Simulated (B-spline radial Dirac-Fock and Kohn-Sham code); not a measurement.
Calculated with an atomic code on a B-spline grid, using multi-electron Dirac-Fock with separately optimised hole states, Breit and Lamb-shift corrections added in first order. No correlation.

**Question.** An atom or ion in its tabulated ground configuration has these computed binding energies (the last is its least bound level). Which is it?

| level | binding energy (eV) |
| --- | --- |
| K | 68319.6 |
| L1 | 16457.1 |
| L2,3 | 15470.6 |

**Answer.** Yb⁶⁴⁺: Z = 70 with 6 electrons, [He] 2s2 2p2. The hydrogen-like estimate √(E/Ry) = 70.9 for the K level lies 0.9 above Z (screening lowers it, relativity raises it); the outermost level, at 15470.6 eV, fixes the charge.

**Question.** An atom or ion in its tabulated ground configuration has these computed binding energies (the last is its least bound level). Which is it?

```
level  binding energy (eV)
   1s              76486.1
   3s               3547.1
3p3/2               2923.4
   4s               1054.5
4d3/2                668.9
4d5/2                652.8
   5s                404.8
```

**Answer.** Ir¹⁶⁺: Z = 77 with 61 electrons, [Kr] 4d10 4f13 5s2. The hydrogen-like estimate √(E/Ry) = 75.0 for the K level lies 2.0 below Z (screening lowers it, relativity raises it); the outermost level, at 404.8 eV, fixes the charge.

**Question.** Identify the element and charge state from the binding energies below (tabulated ground configuration; the least bound level is included).

```tsv
level	binding energy (eV)
L1	31603.7
L3	23867.1
M5	6350.7
N3	2916.8
N5	2507.3
N6	2080.2
O1	1764.8
```

**Answer.** Lr⁴¹⁺: Z = 103 with 62 electrons, [Kr] 4d10 4f14 5s2.

**Question.** An atom or ion in its tabulated ground configuration has these computed binding energies (the last is its least bound level). Which is it?

| level | binding energy (eV) |
| --- | --- |
| L3 | 6573.2 |
| M1 | 2093.5 |
| M3 | 1827.2 |
| M4 | 1537.6 |
| M5 | 1517.0 |
| N3 | 730.3 |
| N4,5 | 622.9 |

**Answer.** Pr²¹⁺: Z = 59 with 38 electrons, [Kr] 4d2.
